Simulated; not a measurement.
The structure below was handed to an optimiser as a first guess. [TiCl3(OH)]+, start shape: square pyramidal with the centre at the apex.

```xyz
6

Ti    -0.3249    -0.0086     0.7571
Cl    -0.3249    -1.9351    -0.1412
Cl    -2.2548    -0.0086    -0.1429
Cl    -0.3249     1.9193    -0.1419
O      1.1868    -0.0086     0.0521
H      2.0426     0.0417    -0.3832
```
Charge +1, spin multiplicity 2.

### Question
Does this structure survive relaxation with PBE0/def2-TZVP, unrestricted as run, and what comes out?

### Answer
After 21 energy evaluations the energy has fallen by 66.6 kcal/mol and the intended bonds are there, in a shape that is four-coordinate with largest angles of 116° and 116°, with a short Cl···Cl contact of 2.70 Å. The end point (Cs): minimum.

Final distances Ti1–Cl2 2.261 Å, Ti1–Cl3 2.261 Å, Ti1–Cl4 2.121 Å, Ti1–O5 1.705 Å; angles at Ti1 73, 115, 115, 115, 116, 116°.

At the end point <S²> = 0.76. The multiplicity was held at 2; other spin states were not compared, and one may lie lower. Bonds are judged by distance (1.2 times the sum of covalent radii, 1.32 for bridging hydrogen, 1.5 where pieces are held stiffly; atoms across a flat four-ring of two O, N, S or halogen bridges, and doubly bridged s-block atoms, are not joined).
